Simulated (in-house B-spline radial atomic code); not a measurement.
Whole-atom quantities along the 13-electron series, configuration 1s2 2s2 2p6 3s2 3p1/2(1). Breit and QED terms are first order and not part of the total energy; the density at the nucleus is averaged over the nuclear charge. Computed with an all-electron radial atomic-structure program (B-spline basis): Dirac-Hartree-Fock, jj configuration that fills j = l - 1/2 first, finite nuclei.

For ions that NIST doesn't list, the configuration is carried over from the isoelectronic series.

```json
{"ion": "Bh94+", "Z": "107", "E/Z² (Eh)": "-2.4598", "Σ<r²> (bohr²)": "0.057716", "n(0)/Z³ (bohr⁻³)": "15.239", "Lamb diamagnetic shielding (ppm)": "11898.4", "repulsion over attraction": "0.021002", "Breit energy (eV)": "1330.45", "vacuum polarisation (eV)": "-560.1"}
{"ion": "Hs95+", "Z": "108", "E/Z² (Eh)": "-2.4725", "Σ<r²> (bohr²)": "0.056041", "n(0)/Z³ (bohr⁻³)": "16.183", "Lamb diamagnetic shielding (ppm)": "12153.1", "repulsion over attraction": "0.020701", "Breit energy (eV)": "1378.71", "vacuum polarisation (eV)": "-598.02"}
{"ion": "Mt96+", "Z": "109", "E/Z² (Eh)": "-2.4855", "Σ<r²> (bohr²)": "0.054415", "n(0)/Z³ (bohr⁻³)": "17.053", "Lamb diamagnetic shielding (ppm)": "12414.5", "repulsion over attraction": "0.020406", "Breit energy (eV)": "1428.51", "vacuum polarisation (eV)": "-637.9"}
{"ion": "Ds97+", "Z": "110", "E/Z² (Eh)": "-2.4988", "Σ<r²> (bohr²)": "0.052834", "n(0)/Z³ (bohr⁻³)": "18.03", "Lamb diamagnetic shielding (ppm)": "12685.6", "repulsion over attraction": "0.020112", "Breit energy (eV)": "1480.12", "vacuum polarisation (eV)": "-680.93"}
{"ion": "Rg98+", "Z": "111", "E/Z² (Eh)": "-2.5125", "Σ<r²> (bohr²)": "0.051294", "n(0)/Z³ (bohr⁻³)": "19.166", "Lamb diamagnetic shielding (ppm)": "12967.8", "repulsion over attraction": "0.019818", "Breit energy (eV)": "1533.7", "vacuum polarisation (eV)": "-727.65"}
{"ion": "Cn99+", "Z": "112", "E/Z² (Eh)": "-2.5266", "Σ<r²> (bohr²)": "0.049796", "n(0)/Z³ (bohr⁻³)": "20.329", "Lamb diamagnetic shielding (ppm)": "13259.6", "repulsion over attraction": "0.019527", "Breit energy (eV)": "1589.17", "vacuum polarisation (eV)": "-777.51"}
{"ion": "Fl101+", "Z": "114", "E/Z² (Eh)": "-2.5561", "Σ<r²> (bohr²)": "0.046921", "n(0)/Z³ (bohr⁻³)": "22.938", "Lamb diamagnetic shielding (ppm)": "13877.1", "repulsion over attraction": "0.018951", "Breit energy (eV)": "1706.39", "vacuum polarisation (eV)": "-888.89"}
{"ion": "Mc102+", "Z": "115", "E/Z² (Eh)": "-2.5716", "Σ<r²> (bohr²)": "0.045538", "n(0)/Z³ (bohr⁻³)": "24.453", "Lamb diamagnetic shielding (ppm)": "14205.3", "repulsion over attraction": "0.018664", "Breit energy (eV)": "1768.44", "vacuum polarisation (eV)": "-951.47"}
{"ion": "Lv103+", "Z": "116", "E/Z² (Eh)": "-2.5875", "Σ<r²> (bohr²)": "0.044193", "n(0)/Z³ (bohr⁻³)": "26.005", "Lamb diamagnetic shielding (ppm)": "14545.6", "repulsion over attraction": "0.01838", "Breit energy (eV)": "1832.8", "vacuum polarisation (eV)": "-1018.33"}
{"ion": "Ts104+", "Z": "117", "E/Z² (Eh)": "-2.6039", "Σ<r²> (bohr²)": "0.042881", "n(0)/Z³ (bohr⁻³)": "27.734", "Lamb diamagnetic shielding (ppm)": "14901", "repulsion over attraction": "0.018097", "Breit energy (eV)": "1899.77", "vacuum polarisation (eV)": "-1090.82"}
{"ion": "Og105+", "Z": "118", "E/Z² (Eh)": "-2.6209", "Σ<r²> (bohr²)": "0.041603", "n(0)/Z³ (bohr⁻³)": "29.598", "Lamb diamagnetic shielding (ppm)": "15271.7", "repulsion over attraction": "0.017815", "Breit energy (eV)": "1969.43", "vacuum polarisation (eV)": "-1169.05"}
```

Task: With what power of Z does the column «Σ<r²> (bohr²)» change over this range?

Result: A fit of the logarithm of its size against log Z from Z = 107 to 118 has slope -3.34. Unscreened non-relativistic hydrogenic orbitals would give -2.

Timing: 11 timed runs behind this took 0.14 to 0.22 s of wall time each (median 0.21 s), on one thread (processor not recorded).
